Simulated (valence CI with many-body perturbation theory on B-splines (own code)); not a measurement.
Results of a calculation; reference values are marked as such.
**From CI to CI+MBPT in Ac XIX**

Level of theory: configuration interaction combined with many-body perturbation theory (CI+MBPT): three valence electrons over a frozen Dirac-Fock core [Xe] 4f14, radial functions for each j: 9 s, 9 p, 10 d, 8 f, 5 g, 3 h, 1 i, with the one-electron correlation potential Σ1 (screened to all orders), the two-electron term Σ2, the three-electron term Σ3, Breit, model QED; selected single and double excitations, second order for the rest (own B-spline code, finite nucleus).

No measured levels were compared; by estimate terms of the open shell hold to 2 to 4 % of their energy, and close levels can change places. The list stops below the first excitations out of the core. Only levels of the ground parity were solved; by the run's estimate the other parity begins above the list, which can be wrong where configurations are misplaced.

Each rung adds one term. CI alone is the Dirac-Coulomb CI over the frozen core; QED comes last and gives the full result, which names the levels. Energies are above (5d3/2^3) J=3/2 on the same rung, in cm⁻¹.

Levels are named by their leading jj configuration (3d3/2^4 stands for four electrons in 3d with j = 3/2), which in mixed levels can hold well under half, so a name can repeat and another be missing. Letters in brackets count levels of one name in rising energy.

```tsv
Level	CI alone	Σ1	Σ2	Σ3	Breit	QED	Full
(5d3/2^2 5d5/2) J=5/2 [a]	50497	+1086	+253	+86	-1036	+162	51048
(5d3/2^2 5d5/2) J=3/2	61006	+1042	-79	+189	-963	+155	61350
(5d3/2^2 5d5/2) J=7/2	66918	+1176	-557	-36	-1152	+171	66520
(5d3/2^2 5d5/2) J=9/2	69698	+1132	-1281	+6.2	-1137	+162	68579
(5d3/2^2 5d5/2) J=1/2	69060	+1080	-263	+170	-1008	+160	69198
(5d3/2^2 5d5/2) J=5/2 [b]	101126	+1303	-600	-166	-1184	+189	100667
(5d3/2 5d5/2^2) J=7/2 [a]	117020	+2145	+305	-7.3	-2046	+320	117737
(5d3/2 5d5/2^2) J=9/2	124044	+2226	-314	+95	-2167	+329	124214
(5d3/2 5d5/2^2) J=3/2 [a]	130173	+2180	+927	-113	-2019	+325	131473
(5d3/2 5d5/2^2) J=1/2	134274	+2205	+726	+187	-2049	+328	135672
(5d3/2 5d5/2^2) J=11/2	141234	+2253	-1744	+6.9	-2212	+328	139866
(5d3/2 5d5/2^2) J=5/2 [a]	141259	+2071	-959	-338	-1926	+307	140414
(5d3/2 5d5/2^2) J=5/2 [b]	150390	+2277	-263	-293	-2117	+334	150328
(5d3/2 5d5/2^2) J=7/2 [b]	154743	+2216	-1465	-222	-2095	+324	153502
(5d3/2 5d5/2^2) J=3/2 [b]	177883	+2464	+1598	-229	-2208	+359	179867
(5d5/2^3) J=9/2	188673	+3302	+532	-71	-3153	+492	189775
(5d5/2^3) J=3/2	212177	+3126	+174	-381	-2909	+467	212654
(5d5/2^3) J=5/2	226431	+3245	+1752	-481	-2993	+482	228435
```

The middle columns are the shifts that each term adds.

(1) How does the ionisation energy move along the ladder, and which term matters most?

Results:

(1) CI alone 414.25, + Σ1 416.40, + Σ2 417.46, + Σ3 417.47, + Breit 417.23, + QED 417.28 eV. The largest step is Σ1, 2.15 eV. NIST lists 416 ± 3 eV (theoretical).

The calculation behind this took 71 s (wall time) on one thread of Arm Neoverse V2. The host was shared with other jobs, which can slow a run.
